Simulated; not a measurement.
Species: C$_{2}$H$_{6}$O$_{2}$, charge 0, singlet. C2H6O2 (ethane-1,2-diol, SMILES OCCO).
B3LYP-D3(BJ)/def2-TZVP minimum from the program:
```
C
H 1 1.0953
H 1 1.0969 2 108.93
O 1 1.4298 2 110.67 3 122.26
H 4 0.9616 1 109.39 2 -46.71
C 1 1.5126 2 109.53 3 -120.32
H 6 1.0911 1 109.77 2 60.26
H 6 1.0977 7 108.19 1 -118.97
O 6 1.4174 7 107.02 8 -119.62
H 9 0.9653 6 106.58 7 -171.43
```
Charge 0, spin multiplicity 1.

Property: enthalpy of formation at 298 K (by atomisation, with harmonic B3LYP-D3(BJ) thermal terms and the atoms' measured values of the G2/97 table; no spin-orbit terms), in kJ/mol. UHF or UKS for unpaired electrons; spin-orbit terms are left out. CBS(X,Y): correlation extrapolated as X^-3, Hartree-Fock from the larger set. A bracket is a step between two methods taken in the basis named. The functionals are non-relativistic, so their misses hold any scalar relativity. Double hybrids freeze cores in their MP2 part. '+ core + X2C': CCSD(T) terms for core correlation (cc-pwCVTZ) and scalar relativity (cc-pVTZ-DK). For partners of very few electrons the exact lower level stands in for a higher one.

Measured: -93.1 kcal/mol, -389.4 kJ/mol (Active Thermochemical Tables 1.112 (ions: stationary electron), as tabulated in the package chemicals); atomic spin-orbit terms, which the calculations lack, would raise the computed values.

Question: What does PBE/def2-TZVPD give here, and how do the other levels compare?

Answer: PBE gives -455.4 kJ/mol, 66.0 kJ/mol below it. Errors of the others: r2SCAN/def2-TZVPD 13.6; B3LYP/def2-TZVPD 38.3; wB97M-V/def2-TZVPD 2.6; B2PLYP/def2-TZVPD 60.8; CCSD(T)/CBS(cc-pVTZ,cc-pVQZ) + core + X2C -5.5; CCSD(T)/CBS(cc-pVTZ,cc-pVQZ) + [CCSDT(Q) - CCSD(T)]/cc-pVDZ + core + X2C -8.7 kJ/mol. Nearer than PBE: r2SCAN/def2-TZVPD, B3LYP/def2-TZVPD, wB97M-V/def2-TZVPD, B2PLYP/def2-TZVPD, CCSD(T)/CBS(cc-pVTZ,cc-pVQZ) + core + X2C, CCSD(T)/CBS(cc-pVTZ,cc-pVQZ) + [CCSDT(Q) - CCSD(T)]/cc-pVDZ + core + X2C.
